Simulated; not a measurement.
# Reading a saddle point

A first-order saddle point of CH$_{5}$FOZn, singlet, PBE0-D4/def2-TZVP, with one imaginary mode of 1064i cm⁻¹:

```
9
angstrom
Zn -0.1370 -0.5178 -0.6691
C 0.3122 0.4907 1.1254
O -0.1181 -2.0766 -1.5319
H -0.2379 1.1394 0.0281
F -0.6975 1.4019 -1.0490
H 1.3665 0.2105 1.1884
H 0.2538 1.5071 1.5314
H -0.2789 -0.1309 1.8021
H -0.4631 -2.0243 -2.4253
```

Program: an electronic-structure code. Basis: def2-TZVPP and def2-QZVPP. Cores are frozen in the correlated methods. The 3s and 3p shells of Cu and Zn are frozen; filled d shells are correlated. Extrapolation: Hartree–Fock as exp(−7.88 √X), correlation as X^−2.97.

Problem. Which contacts change along the imaginary mode, and what lies on either side? (Judge from chemistry; the calculation decides.)

Solution. The calculation gives: The step is CH₄OZn ([CH3][Zn][OH]) + HF → ZnHOF ([OH][Zn][F]) + CH₄, with the molecules in contact on both sides. Shortening one way: Zn1–F5, C2–H4; lengthening the same way: Zn1–C2, H4–F5.
| pair | one side (Å) | saddle (Å) | other side (Å) |
| --- | --- | --- | --- |
| Zn1–F5 | 2.75 | 2.04 | 1.75 |
| C2–H4 | 2.38 | 1.39 | 1.09 |
| Zn1–C2 | 1.93 | 2.11 | 2.89 |
| H4–F5 | 0.93 | 1.20 | 2.60 |

Problem. Which side is lower, and how far does the saddle lie above each? (Judge from chemistry; the value comes from the calculation.)

Solution. Computed: The side with Zn1–F5, C2–H4 short is lower by 78.4 kJ/mol; the saddle lies 148.6 kJ/mol above it and 70.2 kJ/mol above the other (CCSD(T) at an estimated basis limit (MP2 extrapolated from triple and quadruple zeta, plus CCSD(T) − MP2 in triple zeta); electronic energies).

No T1 diagnostic of these runs exceeds 0.017. The end structure is not quite a true minimum (one mode of 38i cm⁻¹).

Labels in which every atom is bracketed show which atoms are joined, not bond orders.

For scale, one of the runs: CCSD(T)/def2-TZVPP, 227 basis functions, launched by `dft run in.yaml --threads 8 --pin off --events-out ev --progress --plain --max-ram 19148MiB`. Time: 51 s of wall clock on 8 CPU threads of a Oxide Virtual Turin-like; the host was shared. Peak host memory: 4 GiB.
